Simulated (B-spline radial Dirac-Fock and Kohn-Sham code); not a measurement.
**Pu: N6-O45O45 lines in intermediate coupling**

System: the Pu atom in the configuration [Rn] 5f6 6d1 7s1 (an excited configuration).

Calculated with a radial B-spline solver, using relaxed Dirac-Fock hole states (ΔSCF) with Breit and QED corrections and a finite nucleus. The two-hole levels come from diagonalising the Coulomb interaction among the jj configurations; intensities are independent-particle Coulomb rates. Kinetic energies are from the vacuum level. The model has no electron correlation. Open outer shells are spectators and are not coupled to the holes.

```tsv
kinetic energy (eV)	J	leading jj holes (weight)	leading LS term (weight)	intensity (%)
181.0	0	O4O4 (0.96)	¹S0 (0.59)	12.0
186.6	2	O4O4 (0.98)	³F2 (0.54)	21.5
193.7	4	O4O5 (0.98)	¹G4 (0.89)	41.5
194.2	1	O4O5 (1.00)	³P1 (1.00)	3.0
195.1	2	O4O5 (0.98)	³P2 (0.51)	5.1
197.1	3	O4O5 (1.00)	³F3 (1.00)	7.8
200.1	0	O5O5 (0.96)	³P0 (0.59)	0.6
204.2	2	O5O5 (1.00)	¹D2 (0.49)	5.3
206.1	4	O5O5 (0.98)	³F4 (0.89)	3.1
```

The strongest line, by its leading LS label ¹G4, lies at 193.7 eV. The mean weight of the leading component is 0.98 in jj and 0.72 in LS coupling, so jj labels describe these levels better.
